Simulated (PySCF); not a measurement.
Geometry:
```json
{"atom": "Ti1", "x (Å)": "-0.997", "y (Å)": "0.013", "z (Å)": "-1.211"}
{"atom": "O2", "x (Å)": "-1.080", "y (Å)": "-0.007", "z (Å)": "1.046"}
{"atom": "C3", "x (Å)": "-1.962", "y (Å)": "-0.925", "z (Å)": "1.658"}
{"atom": "C4", "x (Å)": "-0.780", "y (Å)": "1.116", "z (Å)": "1.845"}
{"atom": "H5", "x (Å)": "-2.061", "y (Å)": "-1.778", "z (Å)": "0.979"}
{"atom": "H6", "x (Å)": "-2.949", "y (Å)": "-0.462", "z (Å)": "1.827"}
{"atom": "H7", "x (Å)": "-1.545", "y (Å)": "-1.265", "z (Å)": "2.620"}
{"atom": "H8", "x (Å)": "-1.696", "y (Å)": "1.685", "z (Å)": "2.080"}
{"atom": "H9", "x (Å)": "-0.302", "y (Å)": "0.790", "z (Å)": "2.785"}
{"atom": "H10", "x (Å)": "-0.101", "y (Å)": "1.754", "z (Å)": "1.272"}
{"atom": "F11", "x (Å)": "-0.641", "y (Å)": "0.022", "z (Å)": "-2.918"}
{"atom": "O12", "x (Å)": "1.230", "y (Å)": "0.009", "z (Å)": "-0.838"}
{"atom": "C13", "x (Å)": "2.009", "y (Å)": "0.927", "z (Å)": "-1.576"}
{"atom": "C14", "x (Å)": "1.941", "y (Å)": "-1.136", "z (Å)": "-0.423"}
{"atom": "H15", "x (Å)": "1.376", "y (Å)": "1.797", "z (Å)": "-1.779"}
{"atom": "H16", "x (Å)": "2.345", "y (Å)": "0.477", "z (Å)": "-2.526"}
{"atom": "H17", "x (Å)": "2.886", "y (Å)": "1.239", "z (Å)": "-0.985"}
{"atom": "H18", "x (Å)": "2.324", "y (Å)": "-1.697", "z (Å)": "-1.293"}
{"atom": "H19", "x (Å)": "2.787", "y (Å)": "-0.838", "z (Å)": "0.220"}
{"atom": "H20", "x (Å)": "1.244", "y (Å)": "-1.772", "z (Å)": "0.131"}
{"atom": "F21", "x (Å)": "-2.740", "y (Å)": "0.019", "z (Å)": "-1.202"}
{"atom": "F22", "x (Å)": "-0.685", "y (Å)": "1.745", "z (Å)": "-0.875"}
{"atom": "F23", "x (Å)": "-0.748", "y (Å)": "-1.725", "z (Å)": "-0.858"}
```

Geometry: PBE0-D3(BJ)/def2-SVP; GIAO absolute shieldings from PySCF 2.14, gas phase, non-relativistic, averaged over equivalent atoms.

At B3LYP/pcSseg-1 (pcSseg-2 on Ti) (303 basis functions):
```
                                     atoms  σ (ppm)
                                       Ti1     72.7
                                    O2/O12    294.2
                             C3/C4/C13/C14    116.4
H5/H6/H7/H8/H9/H10/H15/H16/H17/H18/H19/H20    27.77
                                   F11/F21   -147.2
                                   F22/F23    -61.6
```

**Question.** What do these become at PBE0/pcSseg-1 (pcSseg-2 on Ti)?

**Answer.** 
```json
{"atoms": "Ti1", "σ at PBE0/pcSseg-1 (pcSseg-2 on Ti)": "117.3", "change": "+44.6"}
{"atoms": "O2/O12", "σ at PBE0/pcSseg-1 (pcSseg-2 on Ti)": "303.3", "change": "+9.1"}
{"atoms": "C3/C4/C13/C14", "σ at PBE0/pcSseg-1 (pcSseg-2 on Ti)": "122.4", "change": "+6.0"}
{"atoms": "H5/H6/H7/H8/H9/H10/H15/H16/H17/H18/H19/H20", "σ at PBE0/pcSseg-1 (pcSseg-2 on Ti)": "27.68", "change": "-0.09"}
{"atoms": "F11/F21", "σ at PBE0/pcSseg-1 (pcSseg-2 on Ti)": "-133.8", "change": "+13.4"}
{"atoms": "F22/F23", "σ at PBE0/pcSseg-1 (pcSseg-2 on Ti)": "-46.9", "change": "+14.7"}
```

The largest change is at Ti1 (Ti bonded to 4 F, 2 O). Cost: 303 basis functions.

The averaged H atoms aren't alike in the static structure (σ from 27 to 28 ppm); the average presumes fast exchange among these sites.

Wall times with 23 atoms in the input: B3LYP/pcSseg-1 Ti:pcSseg-2 NMR shielding, 69 s; PBE0/pcSseg-1 Ti:pcSseg-2 NMR shielding, 1.7 min. They ran on 2 threads of Intel Xeon Platinum 8259CL. The times give a sense of scale, and aren't a controlled comparison. The hosts were shared with other jobs.
